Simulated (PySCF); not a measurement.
Geometries of 2 isomers of C6H5NO2, from PBE0-D3(BJ)/def2-SVP geometry optimisation, gas phase in PySCF. One conformer each, no zero-point energy, no frequencies.

Task: Which isomer lies lower at this level?
A.
```xyz
14
angstrom
N     -2.361    1.754    1.686
C     -1.937    0.913    1.008
C     -1.380   -0.096    0.183
C     -1.798   -1.293   -0.275
C     -0.517   -1.588   -1.010
C     -0.065   -0.169   -0.565
O      1.085   -0.147    0.257
C      2.060    0.720   -0.048
O      2.060    1.484   -0.966
H     -2.741   -1.835   -0.175
H      0.098   -2.382   -0.560
H     -0.590   -1.759   -2.096
H      0.048    0.563   -1.378
H      2.875    0.612    0.695
```
B.
```xyz
14
angstrom
O      2.224   -1.275    0.896
C      1.529   -1.851    0.117
O      0.392   -1.408   -0.447
C     -0.185   -0.184   -0.214
C     -1.355    0.055   -0.935
C     -2.002    1.271   -0.752
N     -1.569    2.222    0.074
C     -0.453    1.976    0.750
C      0.291    0.797    0.656
H      1.720   -2.871   -0.275
H     -1.737   -0.704   -1.619
H     -2.924    1.484   -1.306
H     -0.106    2.766    1.426
H      1.199    0.653    1.235
```

Result: B. That is `O=COc1ccncc1`, 43.9 kcal/mol below the other.

```csv
SMILES,atoms numbered as above,E (Eh),relative (kcal/mol),relative (kJ/mol),dipole (D)
O=COc1ccncc1,[O:1]=[CH:2][O:3][c:4]1[cH:5][cH:6][n:7][cH:8][cH:9]1,-436.04030,0.0,0.0,2.37
N#CC1=CC[C@@H]1OC=O,[N:1]#[C:2][C:3]1=[CH:4][CH2:5][C@@H:6]1[O:7][CH:8]=[O:9],-435.97031,43.9,183.7,4.59
```

As drawn, the lower has an aromatic ring, which the higher lacks; the higher has a four-membered ring, a C≡N group and a C=C bond outside aromatic rings, which the lower lacks.

Of two timed runs behind this (PBE0-D3(BJ)/def2-SVP geometry optimisation; inputs of 14 atoms), the shorter took 70 s of wall time and the longer 76 s, on one thread (processor not recorded).
